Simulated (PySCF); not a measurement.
PySCF job for C3H8O2, SMILES CC(O)CO, HF/def2-TZVP. The structure is a stationary point at PBE0-D3(BJ)/def2-SVP. The values are those of a single conformer.

```python
import numpy as np
from pyscf import gto, scf, dft, lo
from pyscf.data import radii
from pyscf.prop.polarizability import rks as pol

mol = gto.M(
    atom='''
    C     1.82567580    0.14535084    0.37254774
    C     0.43591909    0.28265845   -0.21174581
    O    -0.30256099    1.32499903    0.40541265
    C    -0.38617215   -0.99712149   -0.13861122
    O    -1.67725652   -0.77985463   -0.61522944
    H     2.36475826    1.10161474    0.31293961
    H     1.77853691   -0.15807190    1.43263794
    H     2.41053693   -0.61660959   -0.16458642
    H     0.50256030    0.57914785   -1.27214019
    H    -0.25652902    1.18856049    1.35995478
    H     0.08359468   -1.79216829   -0.74123316
    H    -0.38547484   -1.35394052    0.91760641
    H    -1.91197945    0.10498504   -0.29978874
    ''',
    basis='def2-TZVP',
    charge=0,
    spin=0,
    max_memory=1600,
    verbose=4,
)
mf = scf.RHF(mol).density_fit(auxbasis='def2-universal-jkfit')
mf.conv_tol = 1e-10
mf.max_cycle = 100
mf.kernel()
mf.analyze()

# [left out here: the lines that compute and print the populations, bond orders and multipoles]
```

Log of the run:

```
[...]
MO #144 energy= 3.65235186638784   occ= 0
MO #145 energy= 3.67732467180303   occ= 0
MO #146 energy= 3.69279186059827   occ= 0
MO #147 energy= 3.71008190610768   occ= 0
MO #148 energy= 3.74699451150774   occ= 0
MO #149 energy= 3.77143973420756   occ= 0
MO #150 energy= 3.86195459615652   occ= 0
MO #151 energy= 3.87995811624186   occ= 0
MO #152 energy= 3.91462408960638   occ= 0
MO #153 energy= 3.93511245542404   occ= 0
MO #154 energy= 3.96656587903049   occ= 0
MO #155 energy= 3.99073563557631   occ= 0
MO #156 energy= 4.09887617165307   occ= 0
MO #157 energy= 4.19417784606174   occ= 0
MO #158 energy= 4.26907623999869   occ= 0
MO #159 energy= 4.31205158979216   occ= 0
MO #160 energy= 4.37308053372775   occ= 0
MO #161 energy= 4.39610320399778   occ= 0
MO #162 energy= 4.41203774646487   occ= 0
MO #163 energy= 4.46902754425333   occ= 0
MO #164 energy= 4.51654832511718   occ= 0
MO #165 energy= 4.60927816113835   occ= 0
MO #166 energy= 4.67155065181354   occ= 0
MO #167 energy= 4.71217226393147   occ= 0
MO #168 energy= 4.80128025124262   occ= 0
MO #169 energy= 4.90194925518491   occ= 0
MO #170 energy= 4.9429728528989    occ= 0
MO #171 energy= 4.97238859424257   occ= 0
MO #172 energy= 5.12288391631011   occ= 0
MO #173 energy= 5.16965560139741   occ= 0
MO #174 energy= 5.25573308263892   occ= 0
MO #175 energy= 5.71410170068102   occ= 0
MO #176 energy= 5.75476385350415   occ= 0
MO #177 energy= 5.80526320347668   occ= 0
MO #178 energy= 5.84163235185941   occ= 0
MO #179 energy= 5.92237812815227   occ= 0
MO #180 energy= 5.93464498680111   occ= 0
MO #181 energy= 6.18094051389556   occ= 0
MO #182 energy= 6.19869858920813   occ= 0
MO #183 energy= 6.27246688079329   occ= 0
MO #184 energy= 6.29540149570096   occ= 0
MO #185 energy= 6.4001632825216    occ= 0
MO #186 energy= 6.47123176759495   occ= 0
MO #187 energy= 6.77147962158683   occ= 0
MO #188 energy= 6.78556790469539   occ= 0
MO #189 energy= 6.94801087272496   occ= 0
MO #190 energy= 7.01758434771935   occ= 0
MO #191 energy= 7.21168833566187   occ= 0
MO #192 energy= 7.25378983832625   occ= 0
MO #193 energy= 7.31255450392762   occ= 0
MO #194 energy= 7.37200877229707   occ= 0
MO #195 energy= 7.49277947366069   occ= 0
MO #196 energy= 7.51440687132514   occ= 0
MO #197 energy= 7.65746221046604   occ= 0
MO #198 energy= 7.68014596159457   occ= 0
MO #199 energy= 23.4105999073527   occ= 0
MO #200 energy= 23.5555561263097   occ= 0
MO #201 energy= 23.6737554551998   occ= 0
MO #202 energy= 45.3919434917073   occ= 0
MO #203 energy= 45.4692631264051   occ= 0
 ** Mulliken pop on meta-lowdin orthogonal AOs  **
 ** Mulliken pop  **
pop of  0 C 1s            1.99999
pop of  0 C 2s            1.02844
pop of  0 C 3s            0.00226
pop of  0 C 4s            0.00124
pop of  0 C 5s            0.00002
pop of  0 C 2px           1.04428
pop of  0 C 2py           1.11093
pop of  0 C 2pz           1.08549
pop of  0 C 3px           0.00300
pop of  0 C 3py           0.00236
pop of  0 C 3pz           0.00232
pop of  0 C 4px           0.00030
pop of  0 C 4py           0.00057
pop of  0 C 4pz           0.00034
pop of  0 C 3dxy          0.00151
pop of  0 C 3dyz          0.00136
pop of  0 C 3dz^2         0.00213
pop of  0 C 3dxz          0.00127
pop of  0 C 3dx2-y2       0.00210
pop of  0 C 4dxy          0.00052
pop of  0 C 4dyz          0.00014
pop of  0 C 4dz^2         0.00032
pop of  0 C 4dxz          0.00020
pop of  0 C 4dx2-y2       0.00014
pop of  0 C 4f-3          0.00004
pop of  0 C 4f-2          0.00020
pop of  0 C 4f-1          0.00042
pop of  0 C 4f+0          0.00079
pop of  0 C 4f+1          0.00005
pop of  0 C 4f+2          0.00007
pop of  0 C 4f+3          0.00094
pop of  1 C 1s            1.99999
pop of  1 C 2s            0.96564
pop of  1 C 3s            0.00297
pop of  1 C 4s            0.00051
pop of  1 C 5s            0.00009
pop of  1 C 2px           0.93229
pop of  1 C 2py           0.87205
pop of  1 C 2pz           1.01708
pop of  1 C 3px           0.00394
pop of  1 C 3py           0.00524
pop of  1 C 3pz           0.00243
pop of  1 C 4px           0.00018
pop of  1 C 4py           0.00026
pop of  1 C 4pz           0.00080
pop of  1 C 3dxy          0.00276
pop of  1 C 3dyz          0.00237
pop of  1 C 3dz^2         0.00341
pop of  1 C 3dxz          0.00238
pop of  1 C 3dx2-y2       0.00325
pop of  1 C 4dxy          0.00055
pop of  1 C 4dyz          0.00024
pop of  1 C 4dz^2         0.00036
pop of  1 C 4dxz          0.00030
pop of  1 C 4dx2-y2       0.00038
pop of  1 C 4f-3          0.00016
pop of  1 C 4f-2          0.00020
pop of  1 C 4f-1          0.00043
pop of  1 C 4f+0          0.00077
pop of  1 C 4f+1          0.00009
pop of  1 C 4f+2          0.00019
pop of  1 C 4f+3          0.00080
pop of  2 O 1s            1.99999
pop of  2 O 2s            1.63929
pop of  2 O 3s            0.00425
pop of  2 O 4s            0.00081
pop of  2 O 5s            0.00004
pop of  2 O 2px           1.81649
pop of  2 O 2py           1.70133
pop of  2 O 2pz           1.39064
pop of  2 O 3px           0.00599
pop of  2 O 3py           0.00484
pop of  2 O 3pz           0.00467
pop of  2 O 4px           0.00112
pop of  2 O 4py           0.00092
pop of  2 O 4pz           0.00105
pop of  2 O 3dxy          0.00327
pop of  2 O 3dyz          0.00220
pop of  2 O 3dz^2         0.00393
pop of  2 O 3dxz          0.00083
pop of  2 O 3dx2-y2       0.00158
pop of  2 O 4dxy          0.00019
pop of  2 O 4dyz          0.00010
pop of  2 O 4dz^2         0.00012
pop of  2 O 4dxz          0.00005
pop of  2 O 4dx2-y2       0.00010
pop of  2 O 4f-3          0.00006
pop of  2 O 4f-2          0.00008
pop of  2 O 4f-1          0.00006
pop of  2 O 4f+0          0.00053
pop of  2 O 4f+1          0.00007
pop of  2 O 4f+2          0.00002
pop of  2 O 4f+3          0.00011
pop of  3 C 1s            1.99999
pop of  3 C 2s            0.98437
pop of  3 C 3s            0.00340
pop of  3 C 4s            0.00084
pop of  3 C 5s            0.00008
pop of  3 C 2px           0.81306
pop of  3 C 2py           1.03797
pop of  3 C 2pz           1.05165
pop of  3 C 3px           0.00598
pop of  3 C 3py           0.00393
pop of  3 C 3pz           0.00423
pop of  3 C 4px           0.00034
pop of  3 C 4py           0.00058
pop of  3 C 4pz           0.00059
pop of  3 C 3dxy          0.00444
pop of  3 C 3dyz          0.00151
pop of  3 C 3dz^2         0.00384
pop of  3 C 3dxz          0.00337
pop of  3 C 3dx2-y2       0.00230
pop of  3 C 4dxy          0.00017
pop of  3 C 4dyz          0.00040
pop of  3 C 4dz^2         0.00018
pop of  3 C 4dxz          0.00027
pop of  3 C 4dx2-y2       0.00062
pop of  3 C 4f-3          0.00017
pop of  3 C 4f-2          0.00026
pop of  3 C 4f-1          0.00062
pop of  3 C 4f+0          0.00071
pop of  3 C 4f+1          0.00013
pop of  3 C 4f+2          0.00009
pop of  3 C 4f+3          0.00079
pop of  4 O 1s            1.99999
pop of  4 O 2s            1.62815
pop of  4 O 3s            0.00417
pop of  4 O 4s            0.00104
pop of  4 O 5s            0.00003
pop of  4 O 2px           1.47970
pop of  4 O 2py           1.57319
pop of  4 O 2pz           1.85697
pop of  4 O 3px           0.00477
pop of  4 O 3py           0.00520
pop of  4 O 3pz           0.00616
pop of  4 O 4px           0.00065
pop of  4 O 4py           0.00138
pop of  4 O 4pz           0.00110
pop of  4 O 3dxy          0.00084
pop of  4 O 3dyz          0.00308
pop of  4 O 3dz^2         0.00202
pop of  4 O 3dxz          0.00250
pop of  4 O 3dx2-y2       0.00428
pop of  4 O 4dxy          0.00009
pop of  4 O 4dyz          0.00017
pop of  4 O 4dz^2         0.00013
pop of  4 O 4dxz          0.00015
pop of  4 O 4dx2-y2       0.00009
pop of  4 O 4f-3          0.00014
pop of  4 O 4f-2          0.00008
pop of  4 O 4f-1          0.00009
pop of  4 O 4f+0          0.00025
pop of  4 O 4f+1          0.00008
pop of  4 O 4f+2          0.00009
pop of  4 O 4f+3          0.00026
pop of  5 H 1s            0.88822
pop of  5 H 2s            0.00485
pop of  5 H 3s            0.00190
pop of  5 H 2px           0.00035
pop of  5 H 2py           0.00093
pop of  5 H 2pz           0.00001
pop of  6 H 1s            0.91048
pop of  6 H 2s            0.00384
pop of  6 H 3s            0.00169
pop of  6 H 2px           0.00002
pop of  6 H 2py           0.00012
pop of  6 H 2pz           0.00120
pop of  7 H 1s            0.89322
pop of  7 H 2s            0.00426
pop of  7 H 3s            0.00177
pop of  7 H 2px           0.00049
pop of  7 H 2py           0.00057
pop of  7 H 2pz           0.00027
pop of  8 H 1s            0.89683
pop of  8 H 2s            0.00582
pop of  8 H 3s            0.00226
pop of  8 H 2px           0.00012
pop of  8 H 2py           0.00024
pop of  8 H 2pz           0.00141
pop of  9 H 1s            0.65065
pop of  9 H 2s            0.00782
pop of  9 H 3s            0.00542
pop of  9 H 2px           0.00152
pop of  9 H 2py           0.00124
pop of  9 H 2pz           0.00119
pop of  10 H 1s           0.89931
pop of  10 H 2s           0.00518
pop of  10 H 3s           0.00205
pop of  10 H 2px          0.00027
pop of  10 H 2py          0.00096
pop of  10 H 2pz          0.00051
pop of  11 H 1s           0.93735
pop of  11 H 2s           0.00433
pop of  11 H 3s           0.00192
pop of  11 H 2px          0.00020
pop of  11 H 2py          0.00034
pop of  11 H 2pz          0.00135
pop of  12 H 1s           0.63446
pop of  12 H 2s           0.00905
pop of  12 H 3s           0.00564
pop of  12 H 2px          0.00105
pop of  12 H 2py          0.00143
pop of  12 H 2pz          0.00162
 [note: PySCF takes these on meta-Lowdin orbitals]
 ** Mulliken atomic charges  **
charge of    0C =     -0.29373
charge of    1C =      0.17790
charge of    2O =     -0.58470
charge of    3C =      0.07311
charge of    4O =     -0.57685
charge of    5H =      0.10375
charge of    6H =      0.08265
charge of    7H =      0.09942
charge of    8H =      0.09332
charge of    9H =      0.33216
charge of   10H =      0.09172
charge of   11H =      0.05452
charge of   12H =      0.34675
Dipole moment(X, Y, Z, Debye):  2.09630,  0.05218,  1.69949
Mulliken charges [-0.344   0.1703 -0.5664  0.0745 -0.5477  0.1279  0.0919  0.1103  0.0729
  0.3281  0.0826  0.0512  0.3484] spin [0. 0. 0. 0. 0. 0. 0. 0. 0. 0. 0. 0. 0.]
lowdin charges [-0.2716 -0.3683 -0.0545 -0.3219 -0.0618  0.12    0.1123  0.121   0.1381
  0.1772  0.1207  0.1055  0.1832] spin [0. 0. 0. 0. 0. 0. 0. 0. 0. 0. 0. 0. 0.]
meta_lowdin charges [-0.2937  0.1779 -0.5847  0.0731 -0.5769  0.1037  0.0826  0.0994  0.0933
  0.3322  0.0917  0.0545  0.3468] spin [0. 0. 0. 0. 0. 0. 0. 0. 0. 0. 0. 0. 0.]
IAO charges [-0.3762  0.1406 -0.5989  0.0221 -0.6008  0.1335  0.1101  0.1278  0.125
  0.3514  0.1209  0.0799  0.3645] spin [0. 0. 0. 0. 0. 0. 0. 0. 0. 0. 0. 0. 0.]
bond order C1-C2: Mayer 1.005, Wiberg (Lowdin) 1.255
bond order C1-O3: Mayer 0.013, Wiberg (Lowdin) 0.107
bond order C2-O3: Mayer 0.871, Wiberg (Lowdin) 1.487
bond order C1-C4: Mayer -0.006, Wiberg (Lowdin) 0.140
bond order C2-C4: Mayer 1.028, Wiberg (Lowdin) 1.187
bond order O3-C4: Mayer 0.021, Wiberg (Lowdin) 0.117
bond order C2-O5: Mayer 0.025, Wiberg (Lowdin) 0.116
bond order C4-O5: Mayer 0.953, Wiberg (Lowdin) 1.601
bond order C1-H6: Mayer 0.987, Wiberg (Lowdin) 0.905
bond order C1-H7: Mayer 0.966, Wiberg (Lowdin) 0.903
bond order C1-H8: Mayer 0.984, Wiberg (Lowdin) 0.902
bond order C2-H9: Mayer 0.971, Wiberg (Lowdin) 0.825
bond order O3-H10: Mayer 0.884, Wiberg (Lowdin) 1.015
bond order C4-H11: Mayer 0.982, Wiberg (Lowdin) 0.881
bond order C4-H12: Mayer 0.960, Wiberg (Lowdin) 0.879
bond order C4-H13: Mayer 0.010, Wiberg (Lowdin) 0.104
bond order O5-H13: Mayer 0.863, Wiberg (Lowdin) 0.990
dipole / D [2.0963 0.0522 1.6995] traceless quadrupole (Buckingham) / D A [[-1.4176 -4.2884 -3.9306]
 [-4.2884 -3.4104  0.2008]
 [-3.9306  0.2008  4.828 ]]
ESP charges [-0.7109  0.4063 -0.6854  0.0054 -0.616   0.204   0.1667  0.1672  0.0754
  0.4272  0.1023  0.0501  0.4079]
Isotropic polarizability 43.2276161305
Polarizability anisotropy 3.41633926421
 [note: PySCF takes this from the diagonal elements of the tensor only; the off-diagonal elements are not zero in this frame, so the true, rotation-invariant anisotropy is larger]
```

The run converged.

Cost: around 30 core-seconds (rough).
